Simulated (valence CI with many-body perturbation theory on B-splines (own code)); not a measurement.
Which ion has this spectrum?

A relativistic CI+MBPT calculation for an atom or ion with 32 electrons gives these levels (× 10³ cm⁻¹):

```
J  Parity       E     g
0    even    0.00      
1    even  2181.1  1.49
2    even  2226.2  1.16
2     odd  3315.4  1.52
1     odd  3470.0  1.10
2     odd  3879.5  0.76
1     odd  4083.5  0.84
2     odd  4442.2  1.29
2    even  4442.5  1.32
3     odd  4452.6  1.11
0    even  4540.4      
1    even  5026.9  0.45
2    even  5069.0  1.13
2     odd  5450.8  1.55
```

The energies are calculated, and their last digits are not significant.

Which is it?
A. Th58+
B. Fr55+
C. Ra56+
D. U60+

A. Th58+, ground level (4s^2 4p1/2^2) J=0.

Run time: the calculation behind this needed 3.4 min (wall time) on one thread of Arm Neoverse V1. The host was shared with other jobs.
